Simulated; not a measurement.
`N[CH2][ZnH]` + `BOCO[SiH3]` → `[SiH3]O[CH2][ZnH]` + `BOCN`  (redistribution)

Isolated molecules relaxed with PBE0-D4/def2-TZVP; ΔE leaves out vibrations. CCSD(T)/CBS is the MP2 limit (def2-TZVPP, def2-QZVPP) plus CCSD(T) − MP2 in def2-TZVPP, frozen cores. DFT in def2-TZVPP. B3LYP here is the variant with VWN-RPA as its local correlation; programs differ in this. Scalar relativity is left out up to krypton. One conformer a species, not always the lowest.

```tsv
level	ΔE (kJ/mol)	difference from CCSD(T)/CBS
LDA (SPW92)	-8.3	-4.1
revPBE-D4	-8.2	-4.0
B3LYP-D4	-7.1	-2.9
r2SCANh-D4	-6.1	-1.9
ωB97X-V	-5.3	-1.1
ωB97M-V	-5.7	-1.5
r2SCAN	-7.2	-3.0
r2SCANh	-6.3	-2.1
CAM-B3LYP	-7.1	-2.9
LC-ωPBE	-6.0	-1.8
HF/def2-SVP	-1.7	2.5
CCSD/def2-SVP	-4.9	-0.7
MP2/def2-TZVPP	-4.3	-0.1
SCS-MP2/def2-TZVPP	-4.4	-0.2
HF/def2-QZVPP	-2.2	2.0
CCSD/CBS(def2)	-3.5	0.7
CCSD(T)/CBS	-4.2	0
```

Largest T1 diagnostic among the species: 0.014.

Leaving LDA and LC-ωPBE aside and taking each functional with its dispersion term where it has one, the values, not all of them listed here, spread over 4.9 kJ/mol, from BLYP-D4 to PBE-QIDH. From BLYP to BHLYP (50 % exact exchange), in def2-TZVPP and without D4, ΔE moves by +5.3 kJ/mol.

Wall-clock times of runs on species here (8 to 12 atoms): revPBE-D4/def2-TZVPP single point (4 runs), 2.2 to 2.4 s each; PBE0-D4/def2-TZVP vibrational analysis (4 runs), 1.8 to 3.2 min each. They ran on 2 to 4 threads of Arm Neoverse V1 or Arm Neoverse V2 (where recorded). Some hosts were shared, so the times are rough. The program was a development build.
